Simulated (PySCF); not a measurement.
## SMILES [Cl][Zr+2]12345678([Cl])(<-[cH]9[cH]->1[cH]->2[cH-]->3[cH]->49)<-[cH]1[cH]->5[cH]->6[cH-]->7[cH]->81, C$_{10}$H$_{10}$Cl$_{2}$Zr: shieldings with and without spin–orbit coupling

Cartesian coordinates in Å; atom numbers follow the order of the lines, from 1:
```xyz
23

Zr    0.693   -0.001    0.001
C    -1.318    0.187    1.448
C    -0.404    1.182    1.867
C     0.720    0.528    2.432
C     0.509   -0.862    2.341
C    -0.741   -1.079    1.712
H    -2.335    0.362    1.120
H    -0.587    2.251    1.884
H     1.553    1.014    2.927
H     1.148   -1.630    2.760
H    -1.234   -2.039    1.605
C    -1.172   -0.618   -1.529
C     0.010   -1.164   -2.076
C     0.848   -0.090   -2.464
C     0.178    1.118   -2.163
C    -1.065    0.795   -1.576
H    -2.060   -1.180   -1.262
H     0.199   -2.214   -2.267
H     1.796   -0.180   -2.983
H     0.517    2.113   -2.428
H    -1.856    1.502   -1.353
Cl    2.296    1.691    0.013
Cl    2.303   -1.686   -0.010
```

Calculated values (PySCF integrals, density fitting): GIAO shieldings, PBE0/x2c-SVPall-2c (x2c-SVPall-2c with s functions decontracted on Zr), IEF-PCM dichloromethane, finite nuclei, GFN2-xTB geometry. The geometry comes from tight binding, so the shape of the complex may be an artefact.

Equivalent atoms are averaged.

Isotropic shieldings, scalar-relativistic X2C:
| atoms | σ (ppm) |
| --- | --- |
| Zr1 | 2088 |
| C2/C3/C4/C5/C6/C12/C13/C14/C15/C16 | 75.7 |
| H7/H8/H9/H10/H11/H17/H18/H19/H20/H21 | 25.10 |

(1) Give the shieldings of the two-component calculation and the changes.

(2) How much does spin–orbit coupling lower the total energy, and what happens to the HOMO–LUMO gap?

## Answers

(1) 
```tsv
atoms	place against the nearest atom past Zn	spin change	σ, full (ppm)
Zr1	itself	+379	2467
C2/C3/C4/C5/C6/C12/C13/C14/C15/C16	bonded	-0.2	75.5
H7/H8/H9/H10/H11/H17/H18/H19/H20/H21	2 bonds away	-0.02	25.08
```

Spin change: spin–orbit X2C less spin-free X2C; at a heavy nucleus it also holds the spin-dependent field terms, which shield all compounds of the element alike (a few ppm at F already). Among H and C the largest spin change is at C2/C3/C4/C5/C6/C12/C13/C14/C15/C16 (bonded): deshielded by 0.2 ppm, so its chemical shift rises against a spin-free estimate.

(2) With screened-nuclear spin–orbit coupling the energy falls by 4.7 eV, nearly all of it in the cores of the heavy atoms; the gap stays at 4.95 eV.

Of two timed runs behind this (inputs of 23 atoms), the shorter took 5.4 min of wall time and the longer 16 min, on one thread of Intel Xeon Platinum 8488C. The hosts were shared, so the times are rough.
